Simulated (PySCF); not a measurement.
## PBE on U⁶¹⁺ (uranium, charge +61)

Configuration: [Ar] 3d10 4s2 4p1, 2P determinant. Computed with PySCF 2.14 in an even-tempered Gaussian basis (18 s from 9.2 bohr⁻², ratio 2.5; 14 p from 12 bohr⁻², ratio 2.5; 7 d from 21 bohr⁻², ratio 2.5; 4 f from 56 bohr⁻², ratio 2.7; 4 g from 84 bohr⁻², ratio 2.7), with the spin-free X2C one-electron Hamiltonian (Gaussian nucleus).

```json
{
 "Total energy": "-24829.73 hartree",
 "One-electron energy": "-28519.40 hartree",
 "Hartree (Coulomb) energy": "4029.47 hartree",
 "Exchange-correlation energy": "-339.81 hartree",
 "⟨S²⟩": "0.7501",
 "⟨L²⟩": "2.001",
 "Sum of ⟨r⟩": "3.848 bohr",
 "Sum of ⟨r²⟩": "0.7330 bohr²",
 "Traceless quadrupole moment −½Σ⟨3z² − r²⟩ along its main axis": "-0.0407 e·bohr²"
}
```

```
shell  electrons  mean orbital energy (eV)  spread (eV)  rms radius, mean of both spins (bohr)
 1s α          1                 -119177.3            0                                 0.0153
 1s β          1                 -119175.7            0                                 0.0153
 2s α          1                  -25261.5            0                                 0.0618
 2s β          1                  -25260.6            0                                 0.0618
 2p α          3                  -21772.9        2.162                                 0.0582
 2p β          3                  -21771.6        4.249                                 0.0582
 3s α          1                   -8944.6            0                                  0.155
 3s β          1                   -8943.2            0                                  0.155
 3p α          3                   -7959.4        5.128                                  0.159
 3p β          3                   -7957.7        7.452                                  0.159
 3d α          5                   -7079.4        4.781                                  0.145
 3d β          5                   -7077.9        6.712                                  0.145
 4s α          1                   -4406.9            0                                  0.309
 4s β          1                   -4400.1            0                                  0.309
 4p α          1                   -4037.5            0                                  0.323
```

Spin-orbit coupling, absent here, splits the open shell strongly.

Densities and radii are taken from the X2C orbitals without a picture-change correction, which distorts them close to the nucleus.
